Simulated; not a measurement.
The gradient vanishes at this geometry of C3H9Ga (drawn as C[CH](C)[GaH2]).

```xyz
13

C     -0.6676     1.1582    -0.6182
C     -0.3031    -0.0506     0.2380
C     -0.2317    -1.3301    -0.5894
Ga     1.3179     0.2468     1.3495
H     -0.7608     2.0717    -0.0257
H     -1.6199     1.0019    -1.1391
H      0.0870     1.3468    -1.3885
H     -1.0968    -0.1807     0.9905
H     -1.1784    -1.5186    -1.1099
H     -0.0112    -2.2074     0.0239
H      0.5452    -1.2682    -1.3581
H      2.1989    -0.9727     1.8232
H      1.7205     1.7026     1.8037
```
Charge 0, spin multiplicity 1.

Task: Is this stationary point a minimum or a saddle point for PBE0/def2-TZVP, restricted as run? Give the evidence from the Hessian.

Result: Minimum. Vibrational wavenumbers (cm⁻¹): 46, 192, 194, 229, 260, 343, 468, 494, 608, 754, 904, 919, 981, 985, 1120, 1185, 1233, 1316, 1395, 1414, 1475, 1490, 1493, 1500, 1936, 1938, 2984, 3019, 3021, 3080, 3081, 3110, 3111. The multiplicity was held at 1; other spin states were not compared.
